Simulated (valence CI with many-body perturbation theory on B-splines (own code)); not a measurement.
Md⁸⁷⁺: calculated level list

Method: configuration interaction combined with many-body perturbation theory (CI+MBPT): four valence electrons over a frozen Dirac-Fock core [Ne], a basis of 11 s, 11 p, 10 d, 8 f, 5 g, 2 h functions for each j, with the one-electron correlation potential Σ1, the two-electron term Σ2, the three-electron term Σ3, Breit, model QED; selected CI, second order for the rest, scaled by the run's own slope (own B-spline code, finite nucleus).

The last digits are not significant, and no measured levels were compared; by estimate large intervals hold to a few tenths of a per cent, small ones and those within an open d or f shell to about a per cent. Among the levels kept, up to 630 cm⁻¹ of a level comes from second order outside the variational space, and about a tenth of that is noise between levels of different J, which matters for small intervals.

Levels 46 to 90 of 165, with energies above the lowest level, (3s^2 3p1/2^2) J=0. "Leading %" is the weight of the configuration and term that name the level; weights of strongly mixed levels are sums over their largest components and can fall short. In the jj column 3d3/2^4 stands for four electrons in 3d with j = 3/2. Lifetimes count E1, E2, E3, M1 and M2 decay at the calculated energies, and are blank where another channel may lead or the interval is too uncertain; long ones can be off by a factor of two.

| No. | Configuration | Term | J | E (Ry) | Leading % | g | Lifetime | Leading jj |
| --- | --- | --- | --- | --- | --- | --- | --- | --- |
| 46 | 3s2 3d2 | 3F | 2 | 303.19 | 34 | 0.885 | 6.79 fs | 3s^2 3d3/2^2 (48 %) |
| 47 | 3s2 3d2 | 3P | 0 | 305.93 | 35 |  | 6.19 fs | 3s^2 3d3/2^2 (56 %) |
| 48 | 3s 3p 3d2 | 5G° | 2 | 314.22 | 31 | 0.721 | 484 fs | 3s 3p1/2 3d3/2^2 (70 %) |
| 49 | 3s 3p2 3d | 5D | 4 | 314.91 | 46 | 1.362 | 4.12 ps | 3s 3p1/2 3p3/2 3d5/2 (99 %) |
| 50 | 3p3 3d | 3P° | 0 | 316.44 | 44 |  | 218 fs | 3p1/2^2 3p3/2 3d3/2 (67 %) |
| 51 | 3s 3p 3d2 | 5G° | 3 | 316.74 | 13 | 0.980 | 701 fs | 3s 3p1/2 3d3/2^2 (66 %) |
| 52 | 3s 3p 3d2 | 5G° | 2 | 316.86 | 21 | 0.826 | 51.8 fs | 3p1/2^2 3p3/2 3d3/2 (52 %) |
| 53 | 3s 3p2 3d | 3P | 2 | 317.20 | 34 | 1.340 | 158 fs | 3s 3p1/2 3p3/2 3d5/2 (96 %) |
| 54 | 3p3 3d | 3D° | 1 | 317.35 | 28 | 1.009 | 87.0 fs | 3p1/2^2 3p3/2 3d3/2 (82 %) |
| 55 | 3s 3p2 3d | 3G | 5 | 317.37 | 64 | 1.242 | 19.9 ps | 3s 3p1/2 3p3/2 3d5/2 (100 %) |
| 56 | 3s 3p2 3d | 3F | 3 | 318.18 | 37 | 1.308 | 396 fs | 3s 3p1/2 3p3/2 3d5/2 (99 %) |
| 57 | 3p3 3d | 3F° | 3 | 318.66 | 18 | 1.022 | 20.3 fs | 3p1/2^2 3p3/2 3d3/2 (65 %) |
| 58 | 3s 3p2 3d | 3D | 3 | 319.32 | 59 | 1.255 | 163 fs | 3s 3p1/2 3p3/2 3d5/2 (96 %) |
| 59 | 3s 3p2 3d | 3P | 1 | 319.65 | 32 | 1.158 | 366 fs | 3s 3p1/2 3p3/2 3d5/2 (99 %) |
| 60 | 3s 3p2 3d | 3F | 4 | 319.82 | 41 | 1.157 | 245 fs | 3s 3p1/2 3p3/2 3d5/2 (95 %) |
| 61 | 3s 3p2 3d | 1D | 2 | 320.24 | 34 | 1.096 | 107 fs | 3s 3p1/2 3p3/2 3d5/2 (97 %) |
| 62 | 3s 3p2 3d | 3D | 3 | 320.81 | 31 | 1.158 | 37.4 fs | 3s 3p1/2 3p3/2 3d5/2 (82 %) |
| 63 | 3s 3p2 3d | 3F | 4 | 321.06 | 48 | 1.144 | 63.6 fs | 3s 3p1/2 3p3/2 3d5/2 (83 %) |
| 64 | 3s 3p2 3d | 3P | 1 | 321.35 | 19 | 1.069 | 82.1 fs | 3s 3p1/2 3p3/2 3d5/2 (83 %) |
| 65 | 3s 3p 3d2 | 3D° | 1 | 321.58 | 34 | 0.752 | 16.4 fs | 3s 3p1/2 3d3/2^2 (97 %) |
| 66 | 3s 3p 3d2 | 3P° | 0 | 321.75 | 35 |  | 13.5 fs | 3s 3p1/2 3d3/2^2 (67 %) |
| 67 | 3s 3p 3d2 | 3P° | 1 | 322.48 | 23 | 1.109 | 13.4 fs | 3s 3p1/2 3d3/2^2 (85 %) |
| 68 | 3s2 3d2 | 3P | 2 | 322.64 | 14 | 1.164 | 124 fs | 3s 3p1/2 3p3/2 3d5/2 (70 %) |
| 69 | 3s 3p2 3d | 3F | 3 | 322.79 | 21 | 1.116 | 28.5 fs | 3s 3p1/2 3p3/2 3d5/2 (81 %) |
| 70 | 3s 3p2 3d | 3D | 1 | 322.81 | 27 | 1.174 | 193 fs | 3s 3p1/2 3p3/2 3d5/2 (91 %) |
| 71 | 3s 3p 3d2 | 3D° | 2 | 322.86 | 15 | 1.105 | 9.96 fs | 3s 3p1/2 3d3/2^2 (82 %) |
| 72 | 3s 3p2 3d | 3P | 0 | 323.08 | 53 |  | 177 fs | 3s 3p1/2 3p3/2 3d5/2 (96 %) |
| 73 | 3s 3p2 3d | 3D | 2 | 324.03 | 33 | 1.155 | 18.3 fs | 3s 3p1/2 3p3/2 3d5/2 (99 %) |
| 74 | 3s2 3d2 | 3F | 3 | 326.55 | 59 | 1.059 | 11.7 fs | 3s^2 3d3/2 3d5/2 (59 %) |
| 75 | 3s2 3d2 | 1G | 4 | 327.29 | 61 | 1.046 | 14.1 fs | 3s^2 3d3/2 3d5/2 (79 %) |
| 76 | 3s2 3d2 | 3P | 2 | 327.51 | 34 | 1.149 | 11.5 fs | 3s^2 3d3/2 3d5/2 (66 %) |
| 77 | 3s2 3d2 | 3P | 1 | 327.97 | 74 | 1.455 | 12.1 fs | 3s^2 3d3/2 3d5/2 (74 %) |
| 78 | 3p2 3d2 | 3F | 2 | 340.67 | 41 | 0.759 | 2.26 ps | 3p1/2^2 3d3/2^2 (99 %) |
| 79 | 3s 3p 3d2 | 5G° | 3 | 340.96 | 30 | 1.089 | 515 fs | 3s 3p1/2 3d3/2 3d5/2 (94 %) |
| 80 | 3p3 3d | 3F° | 4 | 341.40 | 27 | 1.160 | 137 fs | 3p1/2^2 3p3/2 3d5/2 (54 %) |
| 81 | 3s 3p 3d2 | 5D° | 2 | 341.41 | 18 | 1.213 | 305 fs | 3s 3p1/2 3d3/2 3d5/2 (85 %) |
| 82 | 3s 3p 3d2 | 5D° | 1 | 342.08 | 36 | 1.752 | 511 fs | 3s 3p1/2 3d3/2 3d5/2 (98 %) |
| 83 | 3s 3p 3d2 | 5G° | 4 | 342.39 | 30 | 1.135 | 257 fs | 3s 3p1/2 3d3/2 3d5/2 (76 %) |
| 84 | 3p3 3d | 3D° | 2 | 343.23 | 19 | 1.174 | 82.4 fs | 3p1/2^2 3p3/2 3d5/2 (68 %) |
| 85 | 3p2 3d2 | 3P | 0 | 343.59 | 59 |  | 2.32 ps | 3p1/2^2 3d3/2^2 (99 %) |
| 86 | 3s 3p 3d2 | 3G° | 3 | 344.23 | 40 | 1.013 | 244 fs | 3s 3p1/2 3d3/2 3d5/2 (96 %) |
| 87 | 3s 3p 3d2 | 3G° | 5 | 344.28 | 33 | 1.089 | 645 fs | 3s 3p1/2 3d3/2 3d5/2 (100 %) |
| 88 | 3p3 3d | 3D° | 3 | 344.33 | 19 | 1.174 | 150 fs | 3p1/2^2 3p3/2 3d5/2 (56 %) |
| 89 | 3s 3p 3d2 | 3H° | 4 | 344.69 | 46 | 0.928 | 217 fs | 3s 3p1/2 3d3/2 3d5/2 (94 %) |
| 90 | 3s 3p 3d2 | 3D° | 2 | 345.04 | 24 | 1.020 | 282 fs | 3s 3p1/2 3d3/2 3d5/2 (98 %) |

Where two levels of one J and parity lie close, their mixing, g and order are uncertain.

Run time: the calculation behind this took 2.1 min of wall time on one thread of Arm Neoverse V1. The host was shared with other jobs.
